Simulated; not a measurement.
Results of a calculation; reference values are marked as such.
Task: Coherent X-ray form factor from a spherical all-electron density. Level of theory: Dirac Kohn-Sham, PBE, spin-unpolarised, spherical densities, point nucleus (a radial shooting solver on a logarithmic mesh with Libxc functionals).

sin(theta)/lambda (1/angstrom),f0 (electrons)
0.05,73.797
0.1,73.195
0.15,72.214
0.2,70.885
0.25,69.249
0.3,67.354
0.4,63.001
0.5,58.250
0.6,53.477
0.8,44.837
1,37.974
1.25,31.485
1.5,26.454
2,19.276

The species is in the configuration that NIST lists as its ground one. Which atom or ion scatters so?

Result: The berkelium ion Bk23+, [Xe] 4f14 5d6. Extrapolating in s^2 from the first two rows gives f0(0) = 74.0, near the electron count 74; among species with that count, the fall with angle is slower the higher Z, and the table is that of Z = 97; from so few rows the species is fixed only to a neighbour or two.

The run behind this took 0.16 s (wall time) on one thread (processor not recorded).
